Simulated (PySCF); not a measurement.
Stepwise substitution at one centre (Ga OCH3-C2H5). Isolated molecules, 0 K electronic values unless said otherwise. One relaxed conformer stands for each flexible species; it need not be the lowest. Strings in code marks are SMILES.

The LUMO from two functionals at the same geometries (PBE0-D3(BJ)/def2-SVP), both in PySCF: PBE-D3(BJ)/def2-TZVP and PBE0-D3(BJ)/def2-TZVP. 

```tsv
species	PBE-D3(BJ)/def2-TZVP (eV)	PBE0-D3(BJ)/def2-TZVP (eV)
0 of 3 OCH3 replaced by C2H5 (`C[O][Ga]([O]C)[O]C`)	-1.67	-0.67
1 of 3 OCH3 replaced by C2H5 (`C[CH2][Ga]([O]C)[O]C`)	-0.93	-0.03
2 of 3 OCH3 replaced by C2H5 (`C[CH2][Ga]([CH2]C)[O]C`)	-1.07	-0.27
3 of 3 OCH3 replaced by C2H5 (`C[CH2][Ga]([CH2]C)[CH2]C`)	-1.34	-0.52
```

Over these rows, drawn at random from the members with no instability flagged (it was tested for open shells, ions and some series alone), PBE minus PBE0-D3(BJ): mean -0.88 eV, from -1.00 eV to -0.80 eV.
